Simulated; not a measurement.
The same redistribution along the group B, Al, In.

Calculated with an electronic-structure code (gas phase, PBE0-D4/def2-TZVP geometries, no zero-point term in ΔE). CCSD(T)/CBS adds triple-zeta CCSD(T) − MP2 to the extrapolated MP2 energy (def2 sets, frozen cores). DFT in def2-TZVPP. Elements past krypton have def2 core potentials. For Br, In outer-core shells are correlated without core-valence functions, which leaves a few kJ/mol of doubt a bond. Scalar relativity is left out up to krypton. One conformer a species, not always the lowest.

| reaction | PBE0-D4 (kJ/mol) | ωB97X-V (kJ/mol) | B2PLYP (kJ/mol) | MP2/CBS(def2) (kJ/mol) | CCSD(T)/CBS(def2) (kJ/mol) |
| --- | --- | --- | --- | --- | --- |
| `NBBr` + `C[Si](C)(O)P` → `CB(N)Br` + `C[SiH](O)P` | -3 | -3 | -3 | -1 | -2 |
| `[NH2][AlH][Br]` + `C[Si](C)(O)P` → `[CH3][Al]([NH2])[Br]` + `C[SiH](O)P` | -2 | 0 | -4 | -2 | -2 |
| `[NH2][InH][Br]` + `C[Si](C)(O)P` → `[CH3][In]([NH2])[Br]` + `C[SiH](O)P` | 19 | 19 | 12 | 9 | 12 |

Largest T1 diagnostic: 0.013, for `[NH2][InH][Br]`.

Wall times of runs on species here: PBE0-D4/def2-TZVP vibrational analysis (7 runs), 47 s to 3.8 min each. They ran on 2 to 4 threads of various AMD EPYC, Arm Neoverse and Intel Xeon processors (where recorded). Some shared hosts; development build.
